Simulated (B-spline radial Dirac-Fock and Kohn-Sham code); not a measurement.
**Photoemission from U at 2350 eV, detector at θ = 54.7°, φ = 180°**

System: atomic uranium, [Rn] 5f3 6d1 7s2. Calculated with a radial B-spline solver, using Dirac-Hartree-Slater photoionisation with a Latter tail; cross sections with all multipoles, angular parameters from the dipole term and its interference with E2. Thresholds are tabulated edges, those marked * orbital energies of the model. For linearly polarised light dσ/dΩ = σ/(4π) [1 + β P₂(cos θ) + (δ + γ cos²θ) sin θ cos φ], with θ from the polarisation vector and φ the angle between the beam and the projection of the electron momentum on the plane normal to the polarisation. The dipole factor is 1 + βP₂ and the non-dipole term is the rest of the bracket. Open shells are filled statistically over j.

| subshell | threshold (eV) | σ (kb) | β | γ | δ | dipole factor | non-dipole term | dσ/dΩ (kb/sr) |
| --- | --- | --- | --- | --- | --- | --- | --- | --- |
| 4s | 1439.0 | 15.9 | 1.64 | 0.92 | 0.002 | 1.001 | -0.251 | 0.952 |
| 4p1/2 | 1271.0 | 17.5 | 1.33 | 0.70 | 0.024 | 1.001 | -0.210 | 1.10 |
| 4p3/2 | 1043.0 | 56.8 | 1.32 | 0.33 | 0.011 | 1.001 | -0.099 | 4.08 |
| 4d3/2 | 778.3 | 76.5 | 1.10 | -0.03 | 0.009 | 1.001 | +0.002 | 6.11 |
| 4d5/2 | 736.2 | 110 | 1.26 | -0.05 | 0.009 | 1.001 | +0.007 | 8.83 |
| 4f5/2 | 388.2 | 75.2 | 1.06 | 0.26 | 0.095 | 1.001 | -0.147 | 5.11 |
| 4f7/2 | 377.4 | 94.6 | 1.05 | 0.28 | 0.096 | 1.001 | -0.153 | 6.38 |
| 5s | 321.0 | 5.04 | 1.72 | 0.59 | -0.001 | 1.002 | -0.161 | 0.337 |
| 5p1/2 | 257.0 | 5.29 | 1.61 | 0.39 | -0.010 | 1.001 | -0.099 | 0.380 |
| 5p3/2 | 192.0 | 14.5 | 1.53 | 0.16 | -0.005 | 1.001 | -0.038 | 1.11 |
| 5d3/2 | 102.8 | 14.6 | 1.30 | -0.04 | 0.010 | 1.001 | +0.004 | 1.17 |
| 5d5/2 | 94.20 | 20.6 | 1.39 | -0.04 | 0.010 | 1.001 | +0.003 | 1.65 |
| 5f5/2 | 8.23* | 1.36 | 1.12 | 0.31 | 0.089 | 1.001 | -0.156 | 0.0912 |
| 5f7/2 | 7.24* | 1.66 | 1.10 | 0.33 | 0.089 | 1.001 | -0.162 | 0.111 |
| 6s | 51.67* | 1.10 | 1.73 | 0.54 | -0.002 | 1.002 | -0.146 | 0.0748 |
| 6p1/2 | 33.53* | 0.983 | 1.64 | 0.33 | -0.012 | 1.001 | -0.082 | 0.0719 |
| 6p3/2 | 23.99* | 2.40 | 1.56 | 0.13 | -0.006 | 1.001 | -0.031 | 0.186 |
| 6d3/2 | 4.31* | 0.107 | 1.32 | -0.04 | 0.011 | 1.001 | +0.003 | 0.00852 |
| 6d5/2 | 3.72* | 0.135 | 1.41 | -0.03 | 0.010 | 1.001 | +0.001 | 0.0108 |
| 7s | 5.54* | 0.113 | 1.74 | 0.53 | -0.002 | 1.002 | -0.143 | 0.00773 |
